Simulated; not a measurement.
Correlation energies from several functionals, in hartree. Species: Tl+ [Hg]; K [Ar] 4s1; As3+ [Ar] 3d10 4s2. Method: non-relativistic Kohn-Sham, r2SCAN, spin-polarised, spherical densities, point nucleus; meta-GGA in the generalised Kohn-Sham scheme; computed with a radial shooting solver on a logarithmic mesh with Libxc functionals. Every spin shell is full or empty, so the densities are truly spherical. Functionals are evaluated on that one density, not self-consistently.

| functional | Tl+ | K | As3+ |
|---|---|---|---|
| PW92 | -8.3950 | -1.4888 | -2.8172 |
| PZ | -8.4021 | -1.4862 | -2.8140 |
| PBE | -4.9461 | -0.73192 | -1.4778 |
| PBEsol | -5.5336 | -0.84970 | -1.6930 |
| PW91 | -5.3051 | -0.80020 | -1.6097 |
| TPSS | -4.9446 | -0.73466 | -1.4820 |
| r2SCAN | -4.9924 | -0.72785 | -1.4988 |
| Tao-Mo | -4.8368 | -0.67620 | -1.4135 |

Run times: 3 timed runs behind this took 0.12 to 0.2 s of wall time each, on one thread (processor not recorded).
